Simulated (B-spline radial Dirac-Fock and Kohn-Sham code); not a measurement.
# Atomic SCF run for Be⁺

ΔSCF core binding energies without Breit or QED terms, calculated with a B-spline atomic structure program. Keys: rel is the Hamiltonian (dirac, or spin-free x2c and nr, where L3 and M5 stand for the whole 2p and 3d shells), method is hf or an exchange,correlation pair (spin-unpolarised, also for the hole states), nuc the nuclear model, radius_factor scales its radius, rmax is the box in bohr, h the logarithmic mesh step, order the B-spline order, points the quadrature points per cell, c_factor scales the speed of light, and damp, ndamp, maxit and tol steer the iteration. The run stops when the commutator error falls below 10·tol·max(1, Z/10), or the numerical noise floor, and the energy has settled to about 1e-8 Ha; the virial ratio is −V/T.

Input (task.json):

```json
{"items": [{"Z": 4, "q": 1, "cfg": [[1, 0, 2], [2, 0, 1]], "A": 9, "rrms": 2.519, "do": "settings", "holes": ["K", "L3", "M5"],
  "settings": [{"rel": "dirac", "method": "wc,pbe", "nuc": "gauss", "radius_factor": 1.0, "rmax": 45.0, "h": 0.3, "order": 8, "points": 10, "c_factor": 1.0, "maxit": 60, "damp": 0.0, "ndamp": 3, "tol": 1e-08}]}]}
```

Command: `python xray2_run.py task.json out`

Ground-state iterations:

```
iter   energy (Ha)        error
   1      -13.96831577  2.51e-01
   2      -14.22094218  5.24e-02
   3      -14.22876433  8.64e-03
   4      -14.22900606  1.54e-03
   5      -14.22901356  2.70e-04
   6      -14.22901380  9.20e-07
   7      -14.22901380  7.31e-09
```

The ground state converged in 7 iterations, with total energy -14.22901 Ha, virial ratio 2.00349 and highest orbital energy -13.59 eV. Holes are computed only in closed shells, and unreliable hole states are left out.
